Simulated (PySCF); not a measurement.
# GaH2(NCO): computed shieldings and shifts

GaH2(NCO), CH2GaNO.

Bonds: Ga1-N4 1.829 Å, N4-C5 1.199 Å, C5-O6 1.171 Å. Ga1 carries H2, H3.

GIAO calculations in PySCF 2.14 on the PBE0-D3(BJ)/def2-SVP structure: isolated species, non-relativistic, equivalent atoms averaged; basis pcSseg-1 (pcSseg-2 on Ga).

Question: Give the isotropic shieldings (ppm) with B3LYP, PBE, PBE0.

Answer: 
| atoms | environment | B3LYP | PBE | PBE0 |
| --- | --- | --- | --- | --- |
| Ga1 | Ga bonded to N, 2 H | 1344 | 1301 | 1373 |
| O6 | oxygen bonded to C | 182.1 | 173.6 | 186.0 |
| N4 | nitrogen bonded to C, Ga | 183.9 | 176.0 | 191.5 |
| C5 | carbon bonded to N, O | 48.6 | 53.0 | 52.9 |
| H2/H3 | hydrogen on a Ga bonded to N | 25.81 | 25.38 | 25.72 |
| HOMO–LUMO gap (eV) | – | 5.64 | 4.05 | 6.16 |

Question: And the chemical shifts, against references computed in the same way?

Answer: 
| atoms | nucleus, reference | B3LYP | PBE | PBE0 |
| --- | --- | --- | --- | --- |
| Ga1 | 71Ga, [Ga(H2O)6]3+ | 455 | 446 | 444 |
| O6 | 17O, H2O | 152.0 | 161.0 | 148.5 |
| N4 | 15N, NH3 | 79.7 | 89.0 | 74.2 |
| C5 | 13C, TMS | 130.6 | 127.0 | 131.5 |
| H2/H3 | 1H, TMS | 5.57 | 5.82 | 5.55 |

Question: Which part of the shielding of Ga1 depends on the functional?

Answer: Diamagnetic: B3LYP 2640, PBE 2640, PBE0 2640 ppm; paramagnetic: B3LYP -1295, PBE -1339, PBE0 -1267 ppm. The diamagnetic part, set mainly by inner electrons, hardly moves; the paramagnetic part goes with low-lying magnetically allowed excitations and carries the spread.

Question: What couplings does PBE/pcJ-1 (pcSseg-1 on Ga) give?

Answer: 1J(N4,C5) = -46.9, 1J(C5,O6) = 22.6, 2J(H2,H3) = 71.7, 2J(H2,N4) = -14.2, 3J(H2,C5) = 4.9 Hz (averaged over equivalent pairs; isotopes 15N, 13C, 17O, 1H).

Relativistic effects, spin–orbit coupling among them, are left out; they matter for Ga and for the light atoms bonded to it. Experimental scales use liquid or dissolved standards, which lie at an offset from isolated NH3 (liquid NH3: subtract about 20 ppm) and H2O (liquid H2O: subtract about 36 ppm).

Wall times with 6 atoms in the input: B3LYP/pcSseg-1 Ga:pcSseg-2 NMR shielding, 9.7 s; PBE0/pcSseg-1 Ga:pcSseg-2 NMR shielding, 12 s; PBE/pcSseg-1 Ga:pcSseg-2 NMR shielding, 23 s; PBE/pcJ-1 Ga:pcSseg-1 indirect spin-spin coupling, 25 s. They ran on one thread (processor not recorded). Each time covers all that its run computed.
